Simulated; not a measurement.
Values are calculated unless marked as measured or tabulated.
How relativity changes the ionisation of the astatine ion At+ ([Hg] 6p4) to At2+ ([Hg] 6p3). Spin-unpolarised spherical Kohn-Sham, PBEsol, point nucleus unless stated (finite: rms radius 5.5391 fm), a radial shooting solver on a logarithmic mesh with Libxc functionals. A level marked "c x" has the speed of light scaled by that factor and shares open shells by 2j + 1; other Dirac levels either fill j = l - 1/2 first or share by 2j + 1.

| level | E(At+) (hartree) | E(At2+) (hartree) | IE (eV) | HOMO | <r> HOMO (bohr) |
|---|---|---|---|---|---|
| non-rel. | -21265.5148 | -21264.8300 | 18.636 | 6p | 2.529 |
| scalar-rel. | -22861.6055 | -22860.9162 | 18.757 | 6p | 2.469 |
| scalar-rel., finite nucleus | -22853.6263 | -22852.9369 | 18.760 | 6p | 2.469 |
| Dirac, 2j+1 shares | -22921.2684 | -22920.5705 | 18.990 | 6p3/2 | 2.559 |
| Dirac, low j first | -22921.3508 | -22920.7095 | 17.452 | 6p3/2 | 2.573 |
| Dirac, 2j+1 shares, finite nucleus | -22913.1715 | -22912.4735 | 18.993 | 6p3/2 | 2.559 |
| Dirac, c x 0.75 | -25037.5075 | -25036.7771 | 19.873 | 6p3/2 | 2.618 |
| Dirac, c x 3 | -21417.5737 | -21416.8880 | 18.659 | 6p3/2 | 2.531 |
| Dirac, c x 10 | -21278.9535 | -21278.2686 | 18.638 | 6p3/2 | 2.529 |

NIST Atomic Spectra Database: 17.88 eV (semi-empirical). The relativistic part of the total energy of At+ is -1648 hartree (Dirac, 2j+1 shares, finite nucleus), 7.7 % of the non-relativistic value. Spin polarisation and multiplet splitting of open shells are left out at every level.

Beside tabulated values, note that relativity, absent from the non-relativistic runs, is large for the heavy elements, and spin-unpolarised runs miss the spin-polarisation part of the exchange energy of open shells, and scalar-relativistic runs lack spin-orbit coupling.

Timing: 18 timed runs behind this took 0.14 to 0.23 s of wall time each (median 0.21 s), on one thread (processor not recorded).
